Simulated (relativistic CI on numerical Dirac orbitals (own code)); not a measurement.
## Level scheme of Pa30+

These numbers are calculated, not measured: Dirac-Coulomb-Breit CI, separate exchange-only KLI orbitals for each configuration, model QED, unscaled Slater integrals (own radial code, finite nucleus).

Configurations in the expansion (outside the closed core [Kr] 4d10): 4f14 5s, 4f14 5p, 4f13 5s2, 4f14 5d, 4f12 5s 5p2, 4f14 5f, 4f13 5s 5p, 4f13 5p2, 4f12 5s2 5p, 4f14 5g, 4f12 5s 5d2, 4f13 5p 5d, 4f13 5s 5d, 4f12 5s2 5d, 4f14 6s, 4f12 5s 5p 5d. Levels of other configurations are missing.

The lowest level is 4f14 5s 2S_1/2, with 100 % of that term; Hund's rules for 4f14 5s give 2S with J = 1/2, in agreement.

| No. | Configuration | Term | J | E (cm⁻¹) | % | Landé g | jj configuration (%) |
| --- | --- | --- | --- | --- | --- | --- | --- |
| 1 | 4f14 5s | 2S | 1/2 | 0 | 100 | 1.998 | 5s (100) |
| 2 | 4f14 5p | 2P° | 1/2 | 535488 | 100 | 0.662 | 5p1/2 (100) |
| 3 | 4f14 5p | 2P° | 3/2 | 1081451 | 100 | 1.331 | 5p3/2 (100) |
| 4 | 4f13 5s2 | 2F° | 7/2 | 1111484 | 99 | 1.138 | 4f7/2^7 (99) |
| 5 | 4f13 5s2 | 2F° | 5/2 | 1196325 | 99 | 0.852 | 4f5/2^5 4f7/2^8 (99) |
| 6 | 4f13 5s 5p | 4D | 7/2 | 1581330 | 34 | 1.194 | 4f7/2^7 5s 5p1/2 (100) |
| 7 | 4f13 5s 5p | 2G | 7/2 | 1619091 | 34 | 1.109 | 4f7/2^7 5s 5p1/2 (98) |
| 8 | 4f13 5s 5p | 2G | 9/2 | 1621262 | 37 | 1.187 | 4f7/2^7 5s 5p1/2 (99) |
| 9 | 4f13 5s 5p | 2D | 5/2 | 1625626 | 33 | 1.086 | 4f7/2^7 5s 5p1/2 (98) |
| 10 | 4f13 5s 5p | 4G | 5/2 | 1668250 | 57 | 0.760 | 4f5/2^5 4f7/2^8 5s 5p1/2 (99) |
| 11 | 4f13 5s 5p | 2D | 5/2 | 1708084 | 32 | 1.005 | 4f5/2^5 4f7/2^8 5s 5p1/2 (98) |
| 12 | 4f13 5s 5p | 2G | 7/2 | 1708140 | 41 | 0.989 | 4f5/2^5 4f7/2^8 5s 5p1/2 (98) |
| 13 | 4f13 5s 5p | 4F | 3/2 | 1713880 | 48 | 0.659 | 4f5/2^5 4f7/2^8 5s 5p1/2 (99) |
| 14 | 4f14 5d | 2D | 3/2 | 1916246 | 100 | 0.797 | 5d3/2 (100) |
| 15 | 4f14 5d | 2D | 5/2 | 2017429 | 100 | 1.198 | 5d5/2 (100) |
| 16 | 4f13 5s 5p | 4G | 11/2 | 2128467 | 100 | 1.269 | 4f7/2^7 5s 5p3/2 (100) |
| 17 | 4f13 5s 5p | 2D | 3/2 | 2139819 | 69 | 0.904 | 4f7/2^7 5s 5p3/2 (98) |
| 18 | 4f13 5s 5p | 4D | 5/2 | 2144149 | 40 | 1.151 | 4f7/2^7 5s 5p3/2 (98) |
| 19 | 4f13 5s 5p | 2F | 7/2 | 2150857 | 33 | 1.223 | 4f7/2^7 5s 5p3/2 (99) |
| 20 | 4f13 5s 5p | 4F | 9/2 | 2151783 | 58 | 1.246 | 4f7/2^7 5s 5p3/2 (100) |
| 21 | 4f13 5p2 | 2F° | 7/2 | 2193669 | 35 | 1.140 | 4f7/2^7 5p1/2^2 (99) |
| 22 | 4f13 5s 5p | 4D | 1/2 | 2203015 | 100 | -0.010 | 4f5/2^5 4f7/2^8 5s 5p3/2 (100) |
| 23 | 4f13 5s 5p | 4D | 3/2 | 2218176 | 55 | 0.902 | 4f5/2^5 4f7/2^8 5s 5p3/2 (98) |
| 24 | 4f13 5s 5p | 2G | 9/2 | 2219882 | 55 | 1.136 | 4f5/2^5 4f7/2^8 5s 5p3/2 (57) |
| 25 | 4f13 5s 5p | 2D | 5/2 | 2224085 | 60 | 1.105 | 4f7/2^7 5s 5p3/2 (83) |
| 26 | 4f13 5s 5p | 2G | 9/2 | 2230308 | 82 | 1.142 | 4f7/2^7 5s 5p3/2 (56) |
| 27 | 4f13 5s 5p | 4F | 5/2 | 2235649 | 54 | 1.069 | 4f5/2^5 4f7/2^8 5s 5p3/2 (83) |
| 28 | 4f13 5s 5p | 4F | 7/2 | 2236842 | 34 | 1.110 | 4f5/2^5 4f7/2^8 5s 5p3/2 (95) |
| 29 | 4f13 5s 5p | 2F | 7/2 | 2242296 | 69 | 1.109 | 4f7/2^7 5s 5p3/2 (93) |
| 30 | 4f13 5p2 | 2F° | 5/2 | 2282702 | 39 | 0.850 | 4f5/2^5 4f7/2^8 5p1/2^2 (99) |
| 31 | 4f13 5s 5p | 2D | 3/2 | 2306808 | 76 | 0.711 | 4f5/2^5 4f7/2^8 5s 5p3/2 (99) |
| 32 | 4f13 5s 5p | 2G | 7/2 | 2312488 | 71 | 0.949 | 4f5/2^5 4f7/2^8 5s 5p3/2 (98) |
| 33 | 4f13 5s 5p | 2F | 5/2 | 2326535 | 75 | 0.875 | 4f5/2^5 4f7/2^8 5s 5p3/2 (98) |
| 34 | 4f13 5p2 | 4F° | 9/2 | 2703263 | 56 | 1.249 | 4f7/2^7 5p1/2 5p3/2 (99) |
| 35 | 4f13 5p2 | 2F° | 5/2 | 2711792 | 48 | 0.988 | 4f7/2^7 5p1/2 5p3/2 (98) |
| 36 | 4f13 5p2 | 2P° | 3/2 | 2713622 | 60 | 1.160 | 4f7/2^7 5p1/2 5p3/2 (94) |
| 37 | 4f13 5p2 | 2H° | 11/2 | 2713864 | 64 | 1.144 | 4f7/2^7 5p1/2 5p3/2 (96) |
| 38 | 4f13 5p2 | 2D° | 5/2 | 2721991 | 69 | 1.203 | 4f7/2^7 5p1/2 5p3/2 (96) |
| 39 | 4f13 5p2 | 2G° | 7/2 | 2722983 | 42 | 1.078 | 4f7/2^7 5p1/2 5p3/2 (99) |
| 40 | 4f13 5p2 | 2F° | 7/2 | 2731299 | 52 | 1.226 | 4f7/2^7 5p1/2 5p3/2 (97) |
| 41 | 4f13 5p2 | 2G° | 9/2 | 2736641 | 68 | 1.119 | 4f7/2^7 5p1/2 5p3/2 (96) |
| 42 | 4f12 5s2 5p | 4G° | 11/2 | 2763780 | 59 | 1.197 | 4f7/2^6 5p1/2 (97) |
| 43 | 4f12 5s2 5p | 2I° | 13/2 | 2770459 | 44 | 1.115 | 4f7/2^6 5p1/2 (96) |
| 44 | 4f12 5s2 5p | 2F° | 7/2 | 2778467 | 32 | 1.192 | 4f7/2^6 5p1/2 (100) |
| 45 | 4f13 5p2 | 4F° | 3/2 | 2779911 | 75 | 0.515 | 4f5/2^5 4f7/2^8 5p1/2 5p3/2 (99) |

Energies count from the lowest computed level; ° marks odd parity. Filled j subshells are mostly left out of the jj labels.

The mean weight of the leading LS term, summed over parents, in these 45 levels is 62 %, and that of the leading jj configuration (from the same eigenvectors) 96 %, so jj coupling describes them better and the LS labels are nominal.

At this charge energies of transitions that change n are usually good to better than 1 %, and those within a shell (Δn = 0) to a few per cent.

LS names give the leading component of a level, which can be under half, so a name can repeat, a term be missing and a line seem to break the LS rules.

Timing: the run behind this took 2.5 s on one thread (processor not recorded).
